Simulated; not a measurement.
Mo22+, configuration [Ar] 3d2.

Calculated with a radial shooting solver on a logarithmic mesh with Libxc functionals: scalar-relativistic Kohn-Sham, r2SCAN, spin-polarised, spherical densities, finite nucleus; open shells are filled with parallel spins first (spin-orbit coupling, left out, can overturn this in heavy ions); meta-GGA in the generalised Kohn-Sham scheme; Fermi nuclear charge, rms radius 4.4091 fm.

Energy parts (eV):
total: -102398.023
kinetic: 105844.893
electron-nucleus: -228665.874
Hartree: 23005.749
exchange-correlation: -2582.791

Orbitals (lengths in bohr, moments of r in powers of bohr; <r^-3> diverges for s and p1/2):
| orbital | occ. | eigenvalue (eV) | <r^2> | <r^-3> |
|---|---|---|---|---|
| 1s up | 1 | -20747.66 | 0.001670 | - |
| 1s down | 1 | -20747.66 | 0.001670 | - |
| 2s up | 1 | -3691.283 | 0.02744 | - |
| 2s down | 1 | -3684.344 | 0.02737 | - |
| 2p up | 3 | -3394.373 | 0.02159 | 2574 |
| 2p down | 3 | -3389.226 | 0.02151 | 2582 |
| 3s up | 1 | -1226.226 | 0.1755 | - |
| 3s down | 1 | -1218.388 | 0.1766 | - |
| 3p up | 3 | -1128.046 | 0.1714 | 543.3 |
| 3p down | 3 | -1119.720 | 0.1727 | 536.4 |
| 3d up | 2 | -985.6209 | 0.1422 | 78.20 |
| 3d down | 0 | -975.2371 | 0.1436 | 77.67 |
| 4s up | 0 | -579.2642 | 0.6927 | - |
| 4s down | 0 | -573.6168 | 0.6970 | - |
| 4p up | 0 | -541.6915 | 0.7181 | 178.1 |
| 4p down | 0 | -535.8124 | 0.7243 | 178.2 |
| 4d up | 0 | -488.8432 | 0.7156 | 25.82 |
| 4d down | 0 | -482.7035 | 0.7241 | 25.96 |
| 4f up | 0 | -442.8142 | 0.5947 | 6.349 |
| 4f down | 0 | -436.7002 | 0.6025 | 6.272 |

The highest occupied level is 3d up at -985.62 eV. Summed over all electrons, <r^2> = 1.856 bohr^2, which gives a Langevin (diamagnetic) susceptibility term of -1.47 x 10^-6 cm^3/mol. For comparison, the ionisation energy in NIST's Atomic Spectra Database is 1019 eV (theoretical). In exact Kohn-Sham theory the highest level is minus the ionisation energy, but local and semilocal functionals leave it too shallow, through self-interaction and a potential that decays too fast; potentials with the right tail come closer. The density falls to 0.001 e/bohr^3 at r = 1.12 bohr.

Time and hardware: the run behind this took 0.15 s on one thread (processor not recorded).
